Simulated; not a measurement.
Lr IV, 100 electrons, occupied as [Rn] 5f14. Calculated with a radial shooting solver on a logarithmic mesh with Libxc functionals: non-relativistic Kohn-Sham, exchange-only PBE, spin-polarised, spherical densities, point nucleus; relativity is left out, which matters for an element this heavy.

Unscreened Slater integrals over Kohn-Sham orbitals (eV). They are taken over the spin-up orbitals.

\begin{tabular}{lr}
integral & value \\ \hline
F0(5f,5f) & 26.864 \\
F2(5f,5f) & 13.457 \\
F4(5f,5f) & 8.8508 \\
F6(5f,5f) & 6.5269 \\
F0(5f,6p) & 18.140 \\
F2(5f,6p) & 6.9146 \\
G2(5f,6p) & 3.4158 \\
G4(5f,6p) & 2.6642 \\
F0(5f,6s) & 19.756 \\
G3(5f,6s) & 3.8667 \\
F0(5f,5d) & 30.044 \\
F2(5f,5d) & 14.946 \\
F4(5f,5d) & 9.8666 \\
G1(5f,5d) & 18.382 \\
G3(5f,5d) & 11.471 \\
G5(5f,5d) & 8.2267 \\
F0(6p,6p) & 15.294 \\
F2(6p,6p) & 8.3967 \\
F0(6p,6s) & 16.095 \\
G1(6p,6s) & 11.123 \\
F0(6p,5d) & 18.898 \\
F2(6p,5d) & 5.6357 \\
G1(6p,5d) & 1.3462 \\
G3(6p,5d) & 1.3529 \\
F0(6s,6s) & 17.074 \\
F0(6s,5d) & 20.753 \\
G2(6s,5d) & 1.9353 \\
F0(5d,5d) & 34.564 \\
F2(5d,5d) & 18.292 \\
F4(5d,5d) & 12.505 \\
\end{tabular}

The calculation behind this needed 0.32 s (wall time) on one thread (processor not recorded).
